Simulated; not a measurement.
Zero-point energy: PBE against PBE0 for 12 period-4 main-group species (kcal/mol; each level at its own relaxed geometries; where no basis is named, def2-TZVP; DFT functionals carry a dispersion term only where D3 is named).

| species | quantity | PBE | PBE0 | PBE − PBE0 |
|---|---|---|---|---|
| [C4H11Ge]+ (SMILES C[C+](C)[CH2][GeH3]), singlet | harmonic zero-point energy | 80.54 | 83.11 | -2.57 |
| Ge(CH3)(OH)3, singlet | harmonic zero-point energy | 47.16 | 48.86 | -1.69 |
| Ge2H10Si2, [SiH3][GeH]([SiH3])[GeH3] (Cs), singlet | harmonic zero-point energy | 49.16 | 50.84 | -1.67 |
| C2H6GaN (SMILES C/N=[CH]\[GaH2]), singlet | harmonic zero-point energy | 42.80 | 44.41 | -1.61 |
| GaH(CH3)2, singlet | harmonic zero-point energy | 47.17 | 48.53 | -1.36 |
| C2H4Ge (SMILES [CH]1=[CH][GeH2]1), singlet | harmonic zero-point energy | 27.07 | 28.15 | -1.08 |
| GeO(OH)2, singlet | harmonic zero-point energy | 18.66 | 19.53 | -0.88 |
| GeCl2(OH)2, singlet | harmonic zero-point energy | 18.34 | 19.11 | -0.77 |
| Ga2H3N, [Ga][NH][GaH2] (Cs), singlet | harmonic zero-point energy | 16.94 | 17.59 | -0.65 |
| Ge2H2O, bonds 1 Ge–Ge, 2 Ge–H, 2 Ge–O (Cs), singlet | harmonic zero-point energy | 11.11 | 11.68 | -0.58 |
| GeOCl2, singlet | harmonic zero-point energy | 3.28 | 3.50 | -0.22 |
| [GaBr2]+, singlet | harmonic zero-point energy | 1.23 | 1.28 | -0.06 |

Over these rows PBE lies above PBE0 in 0 and below it in 12. Mean signed difference -1.09 kcal/mol (median -0.98), mean absolute 1.09 kcal/mol. Range: -2.57 ([C4H11Ge]+, singlet) to -0.06 ([GaBr2]+, singlet); the mean absolute value is 3.5 % of the mean PBE0 value.

PBE0 is itself an approximate functional, so these are differences between two approximations. How the rows were picked: each rests on the lowest structure that PBE0 found for a species, here main-group singlets alone, and only if it has the bonds drawn (isomer and cluster sets apart). 86 such values of this class stand on points that pass the checks (modes over 15 cm⁻¹, clear bonding, no singlet with degenerate open orbitals and, where defined, T1 under 0.022 for singlets or 0.03 for open shells and <S²> within 0.1 of the pure value); species with a large T1 in CCSD(T) are not taken. For 84 of them PBE reaches like points (same bonds, angles within 12°, torsions within 30°, angle sums at three-coordinate atoms within 8°) that pass too; the other 2 are left out, so the spread may be understated. These 12, one a species, are a random draw from those not tabulated elsewhere. Differences are taken before rounding.

C2H4Ge (SMILES [CH]1=[CH][GeH2]1), singlet, C2H6GaN (SMILES C/N=[CH]\[GaH2]), singlet: The multiplicity was held at 1; other spin states were not compared, and one may lie lower.
